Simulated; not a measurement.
Cn0.4+, 111.6 electrons, occupied as [Ar] 3d(up 5, down 4.6) 4s2 4p6 4d10 4f14 5s2 5p6 5d10 5f14 6s2 6p6 6d10 7s2 (fractional occupations, a model configuration).

Calculated with a radial shooting solver on a logarithmic mesh with Libxc functionals: scalar-relativistic Kohn-Sham, BLYP, spin-polarised, spherical densities, finite nucleus; Fermi nuclear charge, rms radius 6.07 fm (estimated from 0.836 A^(1/3) + 0.57 fm).

Energy parts (hartree):
| part | energy |
|---|---|
| total | -46817.9772 |
| kinetic | 61981.4968 |
| electron-nucleus | -124735.8805 |
| Hartree | 16617.9899 |
| exchange-correlation | -681.5834 |

Orbitals (lengths in bohr, moments of r in powers of bohr):
| orbital | occ. | eigenvalue (hartree) | <1/r> |
|---|---|---|---|
| 1s up | 1 | -7064.333 | 187.1 |
| 1s down | 1 | -7064.332 | 187.1 |
| 2s up | 1 | -1439.933 | 44.18 |
| 2s down | 1 | -1439.864 | 44.18 |
| 2p up | 3 | -1082.663 | 31.38 |
| 2p down | 3 | -1082.594 | 31.38 |
| 3s up | 1 | -386.8620 | 15.75 |
| 3s down | 1 | -386.7571 | 15.75 |
| 3p up | 3 | -291.4423 | 12.30 |
| 3p down | 3 | -291.3492 | 12.30 |
| 3d up | 5 | -233.6421 | 11.06 |
| 3d down | 4.6 | -233.5288 | 11.06 |
| 4s up | 1 | -110.6498 | 6.894 |
| 4s down | 1 | -110.6295 | 6.893 |
| 4p up | 3 | -79.71041 | 5.598 |
| 4p down | 3 | -79.69430 | 5.598 |
| 4d up | 5 | -57.65828 | 5.009 |
| 4d down | 5 | -57.64083 | 5.008 |
| 4f up | 7 | -37.21785 | 4.655 |
| 4f down | 7 | -37.19742 | 4.653 |
| 5s up | 1 | -28.71025 | 3.269 |
| 5s down | 1 | -28.70410 | 3.269 |
| 5p up | 3 | -18.39102 | 2.671 |
| 5p down | 3 | -18.38643 | 2.670 |
| 5d up | 5 | -10.34014 | 2.283 |
| 5d down | 5 | -10.33581 | 2.283 |
| 6s up | 1 | -5.21763 | 1.487 |
| 6s down | 1 | -5.21624 | 1.487 |
| 5f up | 7 | -2.96511 | 1.850 |
| 5f down | 7 | -2.96134 | 1.850 |
| 6p up | 3 | -2.44478 | 1.140 |
| 6p down | 3 | -2.44394 | 1.139 |
| 7s up | 1 | -0.47043 | 0.5322 |
| 7s down | 1 | -0.47031 | 0.5321 |
| 6d up | 5 | -0.45383 | 0.7653 |
| 6d down | 5 | -0.45340 | 0.7651 |

The highest occupied level is 6d down at -12.338 eV. Spin moment in Bohr magnetons: 0.4. The electron density at the nucleus is 4.056e+07 e/bohr^3 (large components only).

The calculation behind this needed 0.34 s of wall time on one thread (processor not recorded).
